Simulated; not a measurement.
The numbers below are computed, except where a source is named.
All-electron atom: neutral mercury in [Hg].

Code: a radial shooting solver on a logarithmic mesh with Libxc functionals. Model: non-relativistic Kohn-Sham, r2SCAN, spin-polarised, spherical densities, point nucleus; meta-GGA in the generalised Kohn-Sham scheme; relativity is left out, which matters for an element this heavy.

Energy parts (hartree):
| part | energy |
|---|---|
| total | -18413.3556 |
| kinetic | 18408.9409 |
| electron-nucleus | -43848.9904 |
| Hartree | 7376.2313 |
| exchange-correlation | -349.5374 |

Orbitals (lengths in bohr, moments of r in powers of bohr):
orbital,occ.,eigenvalue (hartree),<r^2>
1s,2,-2760.059,0.0004786
2s,2,-463.0405,0.007436
2p,6,-445.1982,0.005486
3s,2,-109.3465,0.04587
3p,6,-100.9229,0.04223
3d,10,-85.23489,0.03253
4s,2,-23.66010,0.2183
4p,6,-19.97389,0.2238
4d,10,-13.20547,0.2349
4f,14,-4.14074,0.2669
5s,2,-3.51227,1.129
5p,6,-2.32310,1.335
5d,10,-0.46321,2.507
6s,2,-0.20079,11.05

The highest occupied level is 6s at -5.464 eV. The electron density at the nucleus is 3.676e+05 e/bohr^3.

The run behind this took 0.43 s of wall time on one thread (processor not recorded).
